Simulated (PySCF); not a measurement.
PySCF input file for CCl3, SMILES Cl[C](Cl)Cl, multiplicity 2, B3LYP/def2-TZVPD. Coordinates come from a PBE0-D3(BJ)/def2-SVP optimisation. The isomer is the one that the SMILES or the coordinates give; other isomers of the formula were not compared.

```python
import numpy as np
from pyscf import gto, scf, dft, lo
from pyscf.data import radii
from pyscf.prop.polarizability import uks as pol

mol = gto.M(
    atom='''
    Cl   -1.46015847   -0.84302289   -0.03125566
    C    -0.00000000    0.00000000    0.26567313
    Cl    1.46015847   -0.84302288   -0.03125566
    Cl    0.00000000    1.68604577   -0.03125566
    ''',
    basis='def2-TZVPD',
    charge=0,
    spin=1,
    max_memory=1600,
    verbose=4,
)
mf = dft.UKS(mol, xc='b3lyp').density_fit(auxbasis='def2-universal-jkfit')
mf.grids.level = 3
mf.conv_tol = 1e-10
mf.max_cycle = 100
mf.kernel()
fine, coarse = mf.grids, dft.Grids(mol).set(level=1).build(with_non0tab=True)
for _ in range(3):  # follow internal instabilities
    mf.grids = coarse
    mo, _, stable, _ = mf.stability(return_status=True, nroots=4)
    mf.grids = fine
    if stable:
        break
    mf.kernel(mf.make_rdm1(mo, mf.mo_occ))
mf.analyze()

# [left out here: the lines that compute and print the populations, bond orders and multipoles]
```

Log of the run:

```
PySCF version 2.14.0

[INPUT] verbose = 4
[INPUT] num. atoms = 4
[INPUT] num. electrons = 57
[INPUT] charge = 0
[INPUT] spin (= nelec alpha-beta = 2S) = 1
[INPUT] symmetry False subgroup None
[INPUT] Mole.unit = angstrom
[INPUT] Symbol           X                Y                Z      unit          X                Y                Z       unit  Magmom
[INPUT]  1 Cl    -1.460158470000  -0.843022890000  -0.031255660000 AA   -2.759299606764  -1.593082378839  -0.059064637243 Bohr   0.0
[INPUT]  2 C      0.000000000000   0.000000000000   0.265673130000 AA    0.000000000000   0.000000000000   0.502049454356 Bohr   0.0
[INPUT]  3 Cl     1.460158470000  -0.843022880000  -0.031255660000 AA    2.759299606764  -1.593082359942  -0.059064637243 Bohr   0.0
[INPUT]  4 Cl     0.000000000000   1.686045770000  -0.031255660000 AA    0.000000000000   3.186164738781  -0.059064637243 Bohr   0.0

nuclear repulsion = 251.689764707069
number of shells = 61
number of NR pGTOs = 268
number of NR cGTOs = 175
basis = def2-TZVPD
ecp = {}


******** <class 'pyscf.df.df_jk.DFUKS'> ********
method = DFUKS
initial guess = minao
damping factor = 0
level_shift factor = 0
DIIS = <class 'pyscf.scf.diis.CDIIS'>
diis_start_cycle = 1
diis_space = 8
diis_damp = 0
SCF conv_tol = 1e-10
SCF conv_tol_grad = None
SCF max_cycles = 100
direct_scf = False
number electrons alpha = 29  beta = 28
XC library pyscf.dft.libxc version 7.1.2
    S. Lehtola, C. Steigemann, M. J. T. Oliveira, and M. A. L. Marques,  SoftwareX 7, 1–5 (2018)
XC functionals = b3lyp
    P. J. Stephens, F. J. Devlin, C. F. Chabalowski, and M. J. Frisch,  J. Phys. Chem. 98, 11623 (1994)
radial grids:
    Treutler-Ahlrichs [JCP 102, 346 (1995); DOI:10.1063/1.469408] (M4) radial grids

becke partition: Becke, JCP 88, 2547 (1988); DOI:10.1063/1.454033
pruning grids: <function nwchem_prune>
grids dens level: 3
symmetrized grids: False
atomic radii adjust function: <function treutler_atomic_radii_adjust>
small_rho_cutoff = 0
Set gradient conv threshold to 1e-05
tot grids = 70760
******** <class 'pyscf.df.df.DF'> ********
auxbasis = def2-universal-jkfit
init E= -1419.24350294524
  alpha nocc = 29  HOMO = -0.159616912488161  LUMO = -0.0661516998274756
  beta  nocc = 28  HOMO = -0.333924330072779  LUMO = -0.159616912488161

WARN: HOMO -0.159616912488161 >= LUMO -0.159616912488161

cycle= 1 E= -1418.69908872421  delta_E= 0.544  |g|= 0.284  |ddm|= 1.26
  alpha nocc = 29  HOMO = -0.268490765545646  LUMO = -0.0742064281376322
  beta  nocc = 28  HOMO = -0.322986536343586  LUMO = -0.170605215144441
  HOMO = -0.268490765546  LUMO = -0.170605215144  gap/eV = 2.66360
cycle= 2 E= -1418.59676374474  delta_E= 0.102  |g|= 0.562  |ddm|= 0.517
  alpha nocc = 29  HOMO = -0.221691079880515  LUMO = -0.0409423181629798
  beta  nocc = 28  HOMO = -0.321960078412911  LUMO = -0.109899288442996
  HOMO = -0.221691079881  LUMO = -0.109899288443  gap/eV = 3.04201
cycle= 3 E= -1418.73949132745  delta_E= -0.143  |g|= 0.0296  |ddm|= 0.312
  alpha nocc = 29  HOMO = -0.232350411730444  LUMO = -0.0427184548568107
  beta  nocc = 28  HOMO = -0.328553751702455  LUMO = -0.112660524071156
  HOMO = -0.23235041173  LUMO = -0.112660524071  gap/eV = 3.25693
cycle= 4 E= -1418.73993929913  delta_E= -0.000448  |g|= 0.016  |ddm|= 0.0425
  alpha nocc = 29  HOMO = -0.231099528417378  LUMO = -0.0406649276980318
  beta  nocc = 28  HOMO = -0.326263669221642  LUMO = -0.10882300476425
  HOMO = -0.231099528417  LUMO = -0.108823004764  gap/eV = 3.32731
cycle= 5 E= -1418.74009262083  delta_E= -0.000153  |g|= 0.00457  |ddm|= 0.0179
  alpha nocc = 29  HOMO = -0.232142560440927  LUMO = -0.0404323302134912
  beta  nocc = 28  HOMO = -0.326413651861674  LUMO = -0.108190367186516
  HOMO = -0.232142560441  LUMO = -0.108190367187  gap/eV = 3.37291
cycle= 6 E= -1418.74011279524  delta_E= -2.02e-05  |g|= 0.00145  |ddm|= 0.00869
  alpha nocc = 29  HOMO = -0.232330280864911  LUMO = -0.0404474813922775
  beta  nocc = 28  HOMO = -0.326548409230584  LUMO = -0.108126983927733
  HOMO = -0.232330280865  LUMO = -0.108126983928  gap/eV = 3.37974
cycle= 7 E= -1418.74011492067  delta_E= -2.13e-06  |g|= 0.000807  |ddm|= 0.00268
  alpha nocc = 29  HOMO = -0.232365383952139  LUMO = -0.0403359895600914
  beta  nocc = 28  HOMO = -0.326483852873385  LUMO = -0.108086991162555
  HOMO = -0.232365383952  LUMO = -0.108086991163  gap/eV = 3.38179
cycle= 8 E= -1418.74011550112  delta_E= -5.8e-07  |g|= 0.00016  |ddm|= 0.00144
  alpha nocc = 29  HOMO = -0.232366501163234  LUMO = -0.040347590847631
  beta  nocc = 28  HOMO = -0.326509354646504  LUMO = -0.108111635971383
  HOMO = -0.232366501163  LUMO = -0.108111635971  gap/eV = 3.38115
cycle= 9 E= -1418.7401155237  delta_E= -2.26e-08  |g|= 3.86e-05  |ddm|= 0.000319
  alpha nocc = 29  HOMO = -0.23235667362189  LUMO = -0.0403370845610951
  beta  nocc = 28  HOMO = -0.326501791605455  LUMO = -0.108105016164597
  HOMO = -0.232356673622  LUMO = -0.108105016165  gap/eV = 3.38106
[...]
pop of  0 Cl 4py       0.00186 | 0.00179
pop of  0 Cl 4pz       0.00191 | 0.00067
pop of  0 Cl 5px       0.00033 | 0.00027
pop of  0 Cl 5py       0.00014 | 0.00011
pop of  0 Cl 5pz       0.00005 | 0.00005
pop of  0 Cl 6px       0.00009 | 0.00007
pop of  0 Cl 6py       0.00010 | 0.00009
pop of  0 Cl 6pz       0.00006 | 0.00008
pop of  0 Cl 7px       0.00004 | 0.00003
pop of  0 Cl 7py       0.00002 | 0.00002
pop of  0 Cl 7pz       0.00002 | 0.00001
pop of  0 Cl 3dxy      0.00333 | 0.00346
pop of  0 Cl 3dyz      0.00149 | 0.00073
pop of  0 Cl 3dz^2     0.00195 | 0.00128
pop of  0 Cl 3dxz      0.00424 | 0.00195
pop of  0 Cl 3dx2-y2    0.00188 | 0.00201
pop of  0 Cl 4dxy      0.00013 | 0.00012
pop of  0 Cl 4dyz      0.00007 | 0.00005
pop of  0 Cl 4dz^2     0.00009 | 0.00004
pop of  0 Cl 4dxz      0.00012 | 0.00005
pop of  0 Cl 4dx2-y2    0.00035 | 0.00034
pop of  0 Cl 5dxy      0.00014 | 0.00013
pop of  0 Cl 5dyz      0.00010 | 0.00002
pop of  0 Cl 5dz^2     0.00013 | 0.00007
pop of  0 Cl 5dxz      0.00026 | 0.00002
pop of  0 Cl 5dx2-y2    0.00010 | 0.00010
pop of  0 Cl 4f-3      0.00024 | 0.00024
pop of  0 Cl 4f-2      0.00008 | 0.00009
pop of  0 Cl 4f-1      0.00004 | 0.00004
pop of  0 Cl 4f+0      0.00005 | 0.00007
pop of  0 Cl 4f+1      0.00010 | 0.00011
pop of  0 Cl 4f+2      0.00004 | 0.00004
pop of  0 Cl 4f+3      0.00011 | 0.00012
pop of  1 C 1s        0.99995 | 0.99996
pop of  1 C 2s        0.61209 | 0.51239
pop of  1 C 3s        0.00434 | 0.00296
pop of  1 C 4s        0.00051 | 0.00051
pop of  1 C 5s        0.00007 | 0.00007
pop of  1 C 6s        0.00041 | 0.00037
pop of  1 C 2px       0.44802 | 0.43351
pop of  1 C 2py       0.44802 | 0.43351
pop of  1 C 2pz       0.89299 | 0.27276
pop of  1 C 3px       0.00251 | 0.00242
pop of  1 C 3py       0.00251 | 0.00242
pop of  1 C 3pz       0.00164 | 0.00008
pop of  1 C 4px       0.00048 | 0.00046
pop of  1 C 4py       0.00048 | 0.00046
pop of  1 C 4pz       0.00059 | 0.00030
pop of  1 C 3dxy      0.00236 | 0.00240
pop of  1 C 3dyz      0.00176 | 0.00214
pop of  1 C 3dz^2     0.00134 | 0.00268
pop of  1 C 3dxz      0.00176 | 0.00214
pop of  1 C 3dx2-y2    0.00236 | 0.00240
pop of  1 C 4dxy      0.00011 | 0.00010
pop of  1 C 4dyz      0.00002 | 0.00001
pop of  1 C 4dz^2     0.00020 | 0.00001
pop of  1 C 4dxz      0.00002 | 0.00001
pop of  1 C 4dx2-y2    0.00011 | 0.00010
pop of  1 C 5dxy      0.00026 | 0.00027
pop of  1 C 5dyz      0.00011 | 0.00009
pop of  1 C 5dz^2     0.00069 | 0.00016
pop of  1 C 5dxz      0.00011 | 0.00009
pop of  1 C 5dx2-y2    0.00027 | 0.00027
pop of  1 C 4f-3      0.00108 | 0.00099
pop of  1 C 4f-2      0.00003 | 0.00003
pop of  1 C 4f-1      0.00031 | 0.00050
pop of  1 C 4f+0      0.00071 | 0.00053
pop of  1 C 4f+1      0.00031 | 0.00050
pop of  1 C 4f+2      0.00003 | 0.00003
pop of  1 C 4f+3      0.00006 | 0.00006
pop of  2 Cl 1s        0.99999 | 0.99999
pop of  2 Cl 2s        0.99984 | 0.99984
pop of  2 Cl 3s        0.93177 | 0.93091
pop of  2 Cl 4s        0.00217 | 0.00165
pop of  2 Cl 5s        0.00049 | 0.00029
pop of  2 Cl 6s        0.00026 | 0.00017
pop of  2 Cl 2px       0.99995 | 0.99995
pop of  2 Cl 2py       0.99996 | 0.99996
pop of  2 Cl 2pz       0.99996 | 0.99996
pop of  2 Cl 3px       0.69974 | 0.71361
pop of  2 Cl 3py       0.88294 | 0.88748
pop of  2 Cl 3pz       0.98452 | 0.89017
pop of  2 Cl 4px       0.00256 | 0.00248
pop of  2 Cl 4py       0.00186 | 0.00179
pop of  2 Cl 4pz       0.00191 | 0.00067
pop of  2 Cl 5px       0.00033 | 0.00027
pop of  2 Cl 5py       0.00014 | 0.00011
pop of  2 Cl 5pz       0.00005 | 0.00005
pop of  2 Cl 6px       0.00009 | 0.00007
pop of  2 Cl 6py       0.00010 | 0.00009
pop of  2 Cl 6pz       0.00006 | 0.00008
pop of  2 Cl 7px       0.00004 | 0.00003
pop of  2 Cl 7py       0.00002 | 0.00002
pop of  2 Cl 7pz       0.00002 | 0.00001
pop of  2 Cl 3dxy      0.00333 | 0.00346
pop of  2 Cl 3dyz      0.00149 | 0.00073
pop of  2 Cl 3dz^2     0.00195 | 0.00128
pop of  2 Cl 3dxz      0.00424 | 0.00195
pop of  2 Cl 3dx2-y2    0.00188 | 0.00201
pop of  2 Cl 4dxy      0.00013 | 0.00012
pop of  2 Cl 4dyz      0.00007 | 0.00005
pop of  2 Cl 4dz^2     0.00009 | 0.00004
pop of  2 Cl 4dxz      0.00012 | 0.00005
pop of  2 Cl 4dx2-y2    0.00035 | 0.00034
pop of  2 Cl 5dxy      0.00014 | 0.00013
pop of  2 Cl 5dyz      0.00010 | 0.00002
pop of  2 Cl 5dz^2     0.00013 | 0.00007
pop of  2 Cl 5dxz      0.00026 | 0.00002
pop of  2 Cl 5dx2-y2    0.00010 | 0.00010
pop of  2 Cl 4f-3      0.00024 | 0.00024
pop of  2 Cl 4f-2      0.00008 | 0.00009
pop of  2 Cl 4f-1      0.00004 | 0.00004
pop of  2 Cl 4f+0      0.00005 | 0.00007
pop of  2 Cl 4f+1      0.00010 | 0.00011
pop of  2 Cl 4f+2      0.00004 | 0.00004
pop of  2 Cl 4f+3      0.00011 | 0.00012
pop of  3 Cl 1s        0.99999 | 0.99999
pop of  3 Cl 2s        0.99984 | 0.99984
pop of  3 Cl 3s        0.93177 | 0.93091
pop of  3 Cl 4s        0.00217 | 0.00165
pop of  3 Cl 5s        0.00049 | 0.00029
pop of  3 Cl 6s        0.00026 | 0.00017
pop of  3 Cl 2px       0.99996 | 0.99996
pop of  3 Cl 2py       0.99994 | 0.99994
pop of  3 Cl 2pz       0.99996 | 0.99996
pop of  3 Cl 3px       0.97454 | 0.97442
pop of  3 Cl 3py       0.60814 | 0.62668
pop of  3 Cl 3pz       0.98452 | 0.89017
pop of  3 Cl 4px       0.00150 | 0.00145
pop of  3 Cl 4py       0.00291 | 0.00282
pop of  3 Cl 4pz       0.00191 | 0.00067
pop of  3 Cl 5px       0.00004 | 0.00004
pop of  3 Cl 5py       0.00043 | 0.00034
pop of  3 Cl 5pz       0.00005 | 0.00005
pop of  3 Cl 6px       0.00010 | 0.00010
pop of  3 Cl 6py       0.00009 | 0.00005
pop of  3 Cl 6pz       0.00006 | 0.00008
pop of  3 Cl 7px       0.00001 | 0.00001
pop of  3 Cl 7py       0.00005 | 0.00004
pop of  3 Cl 7pz       0.00002 | 0.00001
pop of  3 Cl 3dxy      0.00115 | 0.00128
pop of  3 Cl 3dyz      0.00561 | 0.00255
pop of  3 Cl 3dz^2     0.00195 | 0.00128
pop of  3 Cl 3dxz      0.00012 | 0.00013
pop of  3 Cl 3dx2-y2    0.00405 | 0.00419
pop of  3 Cl 4dxy      0.00046 | 0.00044
pop of  3 Cl 4dyz      0.00015 | 0.00005
pop of  3 Cl 4dz^2     0.00009 | 0.00004
pop of  3 Cl 4dxz      0.00004 | 0.00005
pop of  3 Cl 4dx2-y2    0.00001 | 0.00002
pop of  3 Cl 5dxy      0.00008 | 0.00008
pop of  3 Cl 5dyz      0.00035 | 0.00003
pop of  3 Cl 5dz^2     0.00013 | 0.00007
pop of  3 Cl 5dxz      0.00001 | 0.00002
pop of  3 Cl 5dx2-y2    0.00015 | 0.00014
pop of  3 Cl 4f-3      0.00024 | 0.00024
pop of  3 Cl 4f-2      0.00002 | 0.00002
pop of  3 Cl 4f-1      0.00014 | 0.00014
pop of  3 Cl 4f+0      0.00005 | 0.00007
pop of  3 Cl 4f+1      0.00001 | 0.00001
pop of  3 Cl 4f+2      0.00010 | 0.00011
pop of  3 Cl 4f+3      0.00011 | 0.00012
In total            29.00000 | 28.00000
 [note: PySCF takes these on meta-Lowdin orbitals]
 ** Mulliken atomic charges   ( Nelec_alpha | Nelec_beta ) **
charge of  0Cl =      0.03545  (     8.52380      8.44076 )
charge of  1C =     -0.10634  (     3.42861      2.67773 )
charge of  2Cl =      0.03545  (     8.52380      8.44076 )
charge of  3Cl =      0.03544  (     8.52380      8.44076 )
Dipole moment(X, Y, Z, Debye):  0.00000,  0.00006, -0.09745
Mulliken charges [-0.1409  0.4229 -0.1409 -0.141 ] spin [0.089 0.733 0.089 0.089]
lowdin charges [ 0.5511 -1.6532  0.5511  0.5511] spin [0.1351 0.5946 0.1351 0.1351]
meta_lowdin charges [ 0.0354 -0.1063  0.0354  0.0354] spin [0.083  0.7509 0.083  0.083 ]
bond order Cl1-C2: Mayer 1.073, Wiberg (Lowdin) 2.338
bond order Cl1-Cl3: Mayer 0.081, Wiberg (Lowdin) 0.431
bond order C2-Cl3: Mayer 1.073, Wiberg (Lowdin) 2.338
bond order Cl1-Cl4: Mayer 0.081, Wiberg (Lowdin) 0.431
bond order C2-Cl4: Mayer 1.073, Wiberg (Lowdin) 2.338
bond order Cl3-Cl4: Mayer 0.081, Wiberg (Lowdin) 0.431
dipole / D [ 0.      0.0001 -0.0975] traceless quadrupole (Buckingham) / D A [[ 7.1760e-01 -0.0000e+00  0.0000e+00]
 [-0.0000e+00  7.1760e-01 -1.0000e-04]
 [ 0.0000e+00 -1.0000e-04 -1.4351e+00]]
ESP charges [ 0.024  -0.0718  0.024   0.0237]
Isotropic polarizability 57.7118533759
Polarizability anisotropy 23.8381000379
```

Self-consistency was reached.
